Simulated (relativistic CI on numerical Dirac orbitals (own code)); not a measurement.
Radial parameters of Rf67+

Method of calculation: Dirac-Coulomb-Breit CI, separate exchange-only KLI orbitals for each configuration, model QED (radiative potential, 1s self-energy scaled to tabulated hydrogen-like ionisation energies), unscaled Slater integrals (own radial code, finite nucleus).

Slater integrals F^k, G^k are unscaled and averaged over j, outside the closed core [Ar] 3d10; ζ comes from projecting the Hamiltonian with its Breit term on Σ l·s of the shell.

- 4s²4p⁶4d: ζ(4d) = 364740 cm⁻¹; <r>(4d) = 0.2553, <r^2>(4d) = 0.07476 (bohr units).
- 4s²4p⁶4f: ζ(4f) = 80947 cm⁻¹; <r>(4f) = 0.2323, <r^2>(4f) = 0.06065 (bohr units).
- 4s²4p⁵4d²: ζ(4p) = 3.2078e+06, F^2(4d,4d) = 387840, F^4(4d,4d) = 264340, F^2(4p,4d) = 386050, G^1(4p,4d) = 471230, G^3(4p,4d) = 302570, ζ(4d) = 363990 cm⁻¹; <r>(4p) = 0.2548, <r^2>(4p) = 0.07404, <r>(4d) = 0.2553, <r^2>(4d) = 0.07476 (bohr units).

Question: Give the Racah parameters of the d shell in 4s²4p⁵4d².

Answer: B = F²/49 − 5F⁴/441 = 4918 cm⁻¹ and C = 35F⁴/441 = 20979 cm⁻¹.

Averages of the first 10 configurations, taken without configuration mixing, which lowers the lowest level and can move excited configurations by several eV; other configurations of the list can lie among them:

| Configuration | Parity | States | Average energy above the lowest level (eV) |
| --- | --- | --- | --- |
| 4s²4p⁶4d | even | 10 | 70.2 |
| 4s²4p⁶4f | odd | 14 | 459.3 |
| 4s²4p⁵4d² | odd | 270 | 616.5 |
| 4s²4p⁵4d4f | even | 840 | 1001.7 |
| 4s4p⁶4d² | even | 90 | 1227.2 |
| 4s4p⁶4d4f | odd | 280 | 1612.6 |
| 4s²4p⁶5s | even | 2 | 1364.4 |
| 4s²4p⁶5p | odd | 6 | 1639.5 |
| 4p⁶4d³ | even | 120 | 2391.9 |
| 4p⁵4d⁴ | odd | 1260 | 2933.5 |

Time and hardware: the run behind this took 4.1 s (wall time) on one thread of Intel Xeon Platinum 8259CL (Skylake/Cascade Lake). The host was shared with other jobs.
